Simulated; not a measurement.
Species: neutral roentgenium. Configuration: [Rn] 5f14 6d10 7d1 (a chosen configuration; the ground configuration is not known). Method: Dirac Kohn-Sham, BLYP, spin-unpolarised, spherical densities, point nucleus; open shells fill j = l - 1/2 first; computed with a radial shooting solver on a logarithmic mesh with Libxc functionals.

Radial electron density D(r) = 4 pi r^2 rho(r):

```
   r/bohr * D(r) (the largest magnitude, 225, reaches the edge; | marks zero)
 0.002706 |                                      *
 0.003227 |                                          *
 0.003879 |                                             *
 0.004625 |                                               *
  0.00556 |                                                *
  0.00663 |                                                *
 0.007905 |                                              *
 0.009502 |                                           *
  0.01133 |                                         *
  0.01362 |                                        *
  0.01624 |                                         *
  0.01937 |                                             *
  0.02328 |                                                 *
  0.02776 |                                                     *
  0.03337 |                                                      *
  0.03979 |                                                  *
  0.04744 |                                              *
  0.05703 |                                             *
    0.068 |                                                *
  0.08174 |                                                      *
  0.09747 |                                                      *
   0.1162 |                                               *
   0.1397 |                                       *
   0.1666 |                                      *
   0.1986 |                                          *
   0.2388 |                                         *
   0.2847 |                               *
   0.3422 |                    *
   0.4081 |                 *
   0.4866 |                 *
    0.585 |               *
   0.6975 |            *
   0.8384 |        *
   0.9998 |     *
    1.192 |    *
    1.433 |  *
    1.709 | *
    2.054 |*
    2.449 |*
    2.921 *
    3.511 *
    4.186 *
    5.032 *
        6 *
    7.155 *
      8.6 *
    10.26 *
    12.33 *
     14.7 *
    17.53 *
    21.07 *
    25.12 *
     30.2 *
```

D(r) has 6 maxima, at r = 0.00560, 0.0310, 0.0900, 0.213, 0.494, 8.81 bohr, and minima at 0.0135, 0.0548, 0.156, 0.421, 5.72 bohr, inside which lie 2.23, 10.55, 30.39, 63.58, 110.09 electrons.

The calculation behind this took 0.37 s (wall time) on one thread (processor not recorded).
